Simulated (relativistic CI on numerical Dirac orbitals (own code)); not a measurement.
Md99+: sensitivity of the levels to the model

Base calculation: Dirac-Coulomb-Breit CI, separate exchange-only KLI orbitals for each configuration, model QED (radiative potential, 1s self-energy scaled to tabulated hydrogen-like ionisation energies), unscaled Slater integrals.

Configurations in the expansion: 1s², 1s2s, 1s2p, 1s3s, 1s3p, 1s3d, 1s4s, 1s4p, 1s4d, 1s4f, 1s5s, 1s5p, 1s5d, 1s5f, 1s5g, 1s6s, 1s6p, 1s6d, 2s². Levels of other configurations are missing.

Variants: (1) QED terms removed. Shifts of the energy above 1s² ¹S0, in eV, for the lowest level and the first level of each name with at least 55 % of one term (blank where a level changes its place among those of its configuration and J or its character, or is not in the variant):

```tsv
Level	Base	Δ(1)
1s² ¹S0	0	0
1s2s ³S1	119690	+290
1s2p ³P°1	119828	+344
1s2p ³P°0	120000	+344
1s2s ¹S0	120027	+290
1s2p ³P°2	126811	+347
1s2p ¹P°1	126882	+347
1s3s ³S1	144101	+342
1s3p ³P°1	144133	+358
1s3p ³P°0	144176	+358
1s3s ¹S0	144189	+342
1s3p ³P°2	146217	+358
1s3d ³D2	146223	+363
1s3d ³D1	146234	+363
```

At this charge energies of transitions that change n are usually good to better than 1 %, and those within a shell (Δn = 0) to a few per cent.

Ionisation energy from the two ground configurations alone: base 162066 eV; QED terms removed 162431 eV. The NIST ASD value (theoretical) is 162066 eV.

LS names give the leading component of a level, which can be under half, so a name can repeat, a term be missing and a line seem to break the LS rules.

Of two timed runs behind this, the shorter took 0.31 s of wall time and the longer 2.6 s, on one thread (processor not recorded).
